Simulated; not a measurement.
Input (LC-wPBE/def2-TZVPD):

Input:
```yaml
crystal:
  periodic: [false, false, false]
  atoms:
    - {symbol: Cd, position_ang: [-0.00000000, -0.00000000, -1.44592233]}
    - {symbol: I, position_ang: [0.00000000, 0.00000000, 1.30951456]}
basis:
  gaussian:
    orbitals: def2-TZVPD
hamiltonian:
  xc: {name: LC-wPBE}
magnetization: {spin_polarized: true, initial_magnetization: 1}
output: {forces: true}
```

Output:

```
Functional definition: LC-wPBE
integrals: 0.03 GiB planned
783 factors; their error is unknown
integrals: 0.07 GiB planned
233 factors; integrals over basis functions are off by at most 8.6e-5 eV
mean field: 0.39 GiB planned
mean field evaluation 1: about -12667.5093 eV, gradient 1.0e1 eV
mean field evaluation 2: about -12668.0651 eV, gradient 9.8e0 eV
mean field evaluation 4: about -12668.3997 eV, gradient 7.2e-1 eV
mean field evaluation 8: about -12668.4180 eV, gradient 6.4e-2 eV
mean field evaluation 16: about -12668.4101 eV, gradient 4.8e-4 eV
mean field -12668.41007890 eV, -465.5554834428 hartree, gradient 6.0e-5 eV, S^2 0.761408; 0 other end points of the search recorded, 0 dependent functions left out
the calculation of the forces begins
reference -12668.41007890 eV, -465.5554834429 hartree; 23, 22 occupied and 76, 77 virtual orbitals, 783 factors
Total energy: -12668.41007890 eV, -465.5554834429 hartree
Atom 0 at    -0.000000    -0.000000    -1.445922 Å, force     0.000000    -0.000000     0.674515 eV/Å
Atom 1 at     0.000000     0.000000     1.309515 Å, force    -0.000000     0.000000    -0.674515 eV/Å
Dipole moment:    -0.000000    -0.000000    -0.764880 e Å
```

The spin state was set by rule; other spins were not relaxed.
